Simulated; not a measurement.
# A relaxation, step by step

CH₁₄ClFSi₄, closed shell, PBE0-D4/def2-TZVP. Settings:

```yaml
hamiltonian: {xc: pbe0, dispersion: d4}
relax: {f_tol: 0.005, max_steps: 200}
```

Start, a step off a saddle point along its unstable mode:

```tsv
atom	x (Å)	y (Å)	z (Å)
Si1	-0.3849	-0.0679	-0.3279
Si2	2.0456	-0.3877	-0.1862
Si3	-1.9776	-0.1906	1.4214
Si4	-0.6721	-1.8827	-1.7638
C5	-0.4557	1.6226	-1.1592
H6	1.2833	1.5002	2.4639
Cl7	1.0344	2.7561	2.4799
H8	0.7752	-0.1709	1.2453
F9	1.4094	-0.2730	1.9552
H10	2.6111	-1.6847	0.2092
H11	1.9919	-0.4163	-1.6620
H12	2.8605	0.8100	0.1829
H13	-3.3433	-0.0233	0.8450
H14	-1.8829	-1.5314	2.0641
H15	-1.7507	0.8728	2.4403
H16	-2.0945	-2.3108	-1.8338
H17	0.1590	-3.0193	-1.2661
H18	-0.1992	-1.4974	-3.1238
H19	-1.4490	1.8030	-1.5774
H20	0.2736	1.6774	-1.9697
H21	-0.2342	2.4133	-0.4373
```

```
               step  energy less the last (meV)  largest force component (eV/Å)
                  1                      1155.9                           2.466
                  3                       457.9                           1.239
                  5                       245.8                           0.509
                  7                       183.5                           0.568
                  9                       143.3                           1.022
                 11                        73.8                           0.902
                 13                        31.7                           0.539
                 15                        18.5                           0.318
                 17                        12.0                           0.102
                 19                         7.5                           0.067
                 21                         4.2                           0.053
                 23                         1.3                           0.095
                 25                         0.6                           0.107
                 27                         0.1                           0.024
                 29                         0.1                           0.017
                 31                         0.0                           0.004
                 33                         0.0                           0.009
35 (rejected trial)                         0.0                           0.018
                 37                         0.0                           0.009
                 39                         0.0                           0.006
                 40                         0.0                           0.003
```

Step 37, positions (Å) and forces (eV/Å):

```tsv
atom	x	y	z	Fx	Fy	Fz
Si1	-0.382	-0.047	-0.668	0.000	0.002	0.000
Si2	1.889	-0.404	-0.206	0.000	-0.003	0.001
Si3	-1.620	-0.417	1.283	0.002	0.000	0.002
Si4	-0.979	-1.725	-2.187	-0.002	-0.003	0.000
C5	-0.651	1.675	-1.386	0.003	0.000	0.000
H6	1.200	1.830	2.675	0.000	0.000	0.000
Cl7	0.932	2.962	2.119	0.000	0.000	0.000
H8	1.859	-0.527	2.433	-0.003	0.006	0.008
F9	1.638	0.004	3.169	0.003	-0.006	-0.009
H10	2.024	-1.311	0.990	0.000	0.001	-0.001
H11	2.613	-1.104	-1.300	-0.001	0.001	0.000
H12	2.615	0.849	0.129	0.000	0.001	0.000
H13	-3.072	-0.433	0.952	-0.001	0.000	0.000
H14	-1.250	-1.746	1.842	-0.001	0.001	0.000
H15	-1.376	0.627	2.311	0.000	-0.002	-0.001
H16	-2.434	-1.670	-2.500	0.002	0.000	0.000
H17	-0.669	-3.061	-1.608	0.000	0.003	-0.001
H18	-0.217	-1.574	-3.457	0.000	0.000	0.000
H19	-1.707	1.830	-1.616	-0.001	0.000	0.000
H20	-0.078	1.809	-2.306	-0.001	0.000	0.000
H21	-0.337	2.433	-0.666	0.000	-0.002	0.000
```

Last step (40):

```xyz
21
angstrom
Si -0.3835 -0.0487 -0.6686
Si 1.8873 -0.4064 -0.2044
Si -1.6229 -0.4189 1.2822
Si -0.9789 -1.7248 -2.1893
C -0.6511 1.6738 -1.3856
H 1.2027 1.8340 2.6760
Cl 0.9271 2.9631 2.1175
H 1.8669 -0.5201 2.4356
F 1.6499 0.0128 3.1714
H 2.0212 -1.3085 0.9950
H 2.6102 -1.1118 -1.2961
H 2.6146 0.8474 0.1255
H -3.0751 -0.4198 0.9528
H -1.2631 -1.7547 1.8322
H -1.3684 0.6165 2.3164
H -2.4337 -1.6740 -2.5012
H -0.6637 -3.0609 -1.6138
H -0.2181 -1.5687 -3.4602
H -1.7074 1.8300 -1.6153
H -0.0778 1.8083 -2.3052
H -0.3365 2.4310 -0.6648
```

Hardware: 4 CPU threads of an AMD EPYC 7R13 and a share of one NVIDIA H100, shared host. Wall time 2.4 min; peak host memory 1.1 GiB.
